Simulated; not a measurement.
A set of 12 reactions (ligand exchange), with CCSD(T)/CBS values in kJ/mol:

```json
{"reaction": "`[F][Sn][O][SiH3]` + HBr → `[F][Sn][Br]` + `O[SiH3]`", "ΔE": "-51.0"}
{"reaction": "`[F][Sc]([F])[F]` + CH₃OH → `C[O][Sc]([F])[F]` + H–F", "ΔE": "33.8"}
{"reaction": "`C[Si](C)(S)S` + H–F → `C[Si](F)(S)S` + CH₄", "ΔE": "-143.0"}
{"reaction": "`F[SiH]([SiH3])C[SiH3]` + `O[SiH3]` → `F[SiH]([SiH3])O[SiH3]` + `C[SiH3]`", "ΔE": "-114.8"}
{"reaction": "`[OH][AlH][Cl]` + HCl → `[Cl][AlH][Cl]` + H₂O", "ΔE": "-23.9"}
{"reaction": "`C=N[Si](O)(F)Cl` + `O[SiH3]` → `O[Si](F)(Cl)O[SiH3]` + `C=N`", "ΔE": "-81.2"}
{"reaction": "`BC(C)C` + `CCO` → `BOCC` + `CCC`", "ΔE": "-158.7"}
{"reaction": "`C[N](C)[Hf]([F])([Cl])[SeH]` + HI → `C[N](C)[Hf]([F])([Cl])[I]` + H₂Se", "ΔE": "-50.3"}
{"reaction": "`[SiH3][SiH]1[CH2][AlH]1` + `BO` → `BO[SiH3]` + `[CH2]1[AlH][SiH2]1`", "ΔE": "-64.0"}
{"reaction": "`NCN[SiH3]` + `[CH3][Al]([F])[SH]` → `[CH3][Al]([F])[S][SiH3]` + `NCN`", "ΔE": "-16.4"}
{"reaction": "`[CH3][Zn][N](C)C` + HCl → `C[N](C)[Zn][Cl]` + CH₄", "ΔE": "-153.0"}
{"reaction": "`SC[SiH2][SbH2]` + HCl → `Cl[SiH2][SbH2]` + CH₃SH", "ΔE": "-90.9"}
```

Calculated with an electronic-structure code (gas phase, PBE0-D4/def2-TZVP geometries, no zero-point term in ΔE). CCSD(T)/CBS is the MP2 limit (def2-TZVPP, def2-QZVPP) plus CCSD(T) − MP2 in def2-TZVPP, frozen cores. Small cases extrapolate CCSD(T) itself. DFT in def2-TZVPP. B3LYP here is the variant with VWN-RPA as its local correlation; programs differ in this. def2 core potentials past Kr. For Br, Hf, I, Sb, Sc, Se, Sn outer-core shells are correlated without core-valence functions, which leaves a few kJ/mol of doubt a bond. Scalar relativity is left out up to krypton. Each species was taken in one conformer, which may not be the lowest.

**Question.** Give the mean, mean absolute and largest difference (level minus CCSD(T)/CBS, kJ/mol) for: PBE-D4, r2SCAN-D4, PBE0-D4, B3LYP-D4, ωB97M-V, r2SCAN, PBE0, B3LYP, HF/def2-TZVPP, MP2/def2-TZVPP, SCS-MP2/def2-TZVPP, CCSD(T)/def2-TZVPP, HF/def2-QZVPP, CCSD/CBS(def2). (An estimate is asked.)

**Answer.** Computed: 
```
             level   mean  mean absolute  largest
            PBE-D4    6.4            8.6     26.0
         r2SCAN-D4    0.7            4.8     13.8
           PBE0-D4    3.0            6.1     18.1
          B3LYP-D4   -0.1            4.4      9.5
           ωB97M-V    0.9            3.4     13.3
            r2SCAN    0.3            5.2     14.6
              PBE0    2.0            6.1     15.3
             B3LYP   -1.9            7.9    -18.1
     HF/def2-TZVPP  -12.3           16.7    -33.7
    MP2/def2-TZVPP    1.1            2.7      8.1
SCS-MP2/def2-TZVPP   -0.4            4.6    -11.2
CCSD(T)/def2-TZVPP    2.1            3.0      6.7
     HF/def2-QZVPP  -12.8           17.8    -36.1
    CCSD/CBS(def2)   -1.6            2.4     -5.2
```

The largest T1 diagnostic in the set is 0.017, for `[F][Sc]([F])[F]` (customary mark 0.02).

CCSD(T)/CBS is a level of theory with its own doubt, and the functionals carry their triple-zeta basis error, so these figures describe this set and don't rank the functionals.

Wall-clock times of runs on species here (2 to 14 atoms): PBE-D4/def2-TZVPP single point (42 runs), 0.2 to 12 s each on 2 to 8 threads, plus one NVIDIA H100 GPU for 4 of the runs; B3LYP-D4/def2-TZVPP single point (42 runs), 0.25 to 15 s each on 2 to 8 threads, plus one NVIDIA H100 GPU for 4 of the runs; B97M-V/def2-TZVPP single point (36 runs), 0.45 to 20 s each on 2 to 8 threads, plus one NVIDIA H100 GPU for 2 of the runs; CCSD(T)/def2-QZVPP single point (14 runs), 0.75 s to 3.2 min each on 2 to 4 threads, plus one NVIDIA H100 GPU for one of the runs; PBE0-D4/def2-TZVP relaxation (42 runs), 0.65 s to 1.8 min each on 2 to 8 threads, plus one NVIDIA H100 GPU for 5 of the runs; PBE0-D4/def2-TZVP vibrational analysis (35 runs), 0.8 s to 5.3 min each on 2 to 8 threads, plus one NVIDIA H100 GPU for 3 of the runs. They ran on various AMD EPYC, Arm Neoverse and Intel Xeon processors (where recorded). Some hosts and some GPUs were shared with other jobs. The program was a development build.
